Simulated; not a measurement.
Someone proposes this structure and relaxes it. [ZrFCl2]+, start shape: T-shaped, trans Cl/Cl.

```xyz
4

Zr    -0.5915     0.0000     0.0000
Cl    -0.5915     0.0000     2.8249
Cl    -0.5915     0.0000    -2.8249
F      1.7745     0.0000     0.0000
```
Charge +1, spin multiplicity 1.

### Question
Describe the outcome of relaxing it with PBE-D3(BJ)/def2-TZVP with def2 ECPs, restricted as run.

### Answer
After 10 energy evaluations the energy has fallen by 130.4 kcal/mol and the intended bonds are there, in a shape that is trigonal planar. The end point (C2v): first-order saddle, 94i cm⁻¹. The lowest imaginary mode moves mainly F4, Zr1. The symmetry of the start probably held the run here.
Followed downhill from there, the structure relaxes by a further 4.56 kcal/mol and now the bonds are those of the previous point, in a shape that is pyramidal, angles summing to 323° (now against before: sorted bond angles differing by up to 13°). The end point (Cs): minimum.

Final geometry:
Bond lengths (Å): Zr1–Cl2 2.267, Zr1–Cl3 2.267, Zr1–F4 1.853; angles (°): Cl2–Zr1–Cl3 107.4, Cl2–Zr1–F4 107.7, Cl3–Zr1–F4 107.7.

Bonds are judged by distance (1.2 times the sum of covalent radii, 1.32 for bridging hydrogen, 1.5 where pieces are held stiffly; atoms across a flat four-ring of two O, N, S or halogen bridges, and doubly bridged s-block atoms, are not joined).
